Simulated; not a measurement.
Reactions of C2H8BN (`BN(C)C`).

Program: an electronic-structure code. Geometries: PBE0-D4/def2-TZVP. ΔE: electronic, gas phase. CCSD(T)/CBS adds triple-zeta CCSD(T) − MP2 to the extrapolated MP2 energy (def2 sets, frozen cores). This one scheme is used for every species, atoms too. DFT in def2-TZVPP. No spin–orbit coupling; open shells (•) take unrestricted orbitals. Spin–orbit coupling would lower the free atoms: a little for B, C. def2 core potentials past Kr. Bonds to In are less sure, by a few kJ/mol each and by 10 to 20 or more in all where they break to atoms, as the def2 sets lack core-valence functions. One conformer a species, not always the lowest.

```
                                               reaction  CCSD(T)/CBS(def2) (kJ/mol)
`BN(C)C` + `OB[SiH2][AlH2]` → `BOB[SiH2][AlH2]` + `CNC`                           ?
`BN(C)C` + `O[Si](O)(Cl)Cl` → `CO[Si](O)(Cl)Cl` + `BNC`                          31
          `BN(C)C` + `CN[SiH3]` → `BN(C)[SiH3]` + `CNC`                          14
                       `BN(C)C` → B• + 2 C• + 8 H• + N•                        4506
                      `BN(C)C` + `CCO` → `BOCC` + `CNC`                          12
       `BN(C)C` + `[F][InH2]` → `[BH2][InH][F]` + `CNC`                           ?
                                      `BN(C)C` → `CBNC`                           ?
                                `BN(C)C` → BH₃ + `C=NC`                         279
  `BN(C)C` + `O[SiH2][SiH3]` → `B[SiH2][SiH2]O` + `CNC`                         178
                   `BN(C)C` → `BNC` + `[CH2]` (triplet)                         414
```

(1) Fill in the missing values. (Best estimate.)

Largest T1 diagnostic: 0.017, for `BOB[SiH2][AlH2]`.

Results:

(1) Computed: `BN(C)C` + `OB[SiH2][AlH2]` → `BOB[SiH2][AlH2]` + `CNC`: +50.5 kJ/mol; `BN(C)C` + `[F][InH2]` → `[BH2][InH][F]` + `CNC`: +169.3 kJ/mol; `BN(C)C` → `CBNC`: -64.2 kJ/mol.

Wall times of runs on species here (3 to 12 atoms): PBE0-D4/def2-TZVPP single point (19 runs), 0.45 to 6 s each on 2 to 4 threads, plus one NVIDIA H100 GPU for one of the runs; PBE0-D4/def2-TZVP vibrational analysis (18 runs), 1.9 s to 5 min each on 2 to 4 threads. They ran on various AMD EPYC, Arm Neoverse and Intel Xeon processors (where recorded). Some hosts and some GPUs were shared with other jobs. The program was a development build.
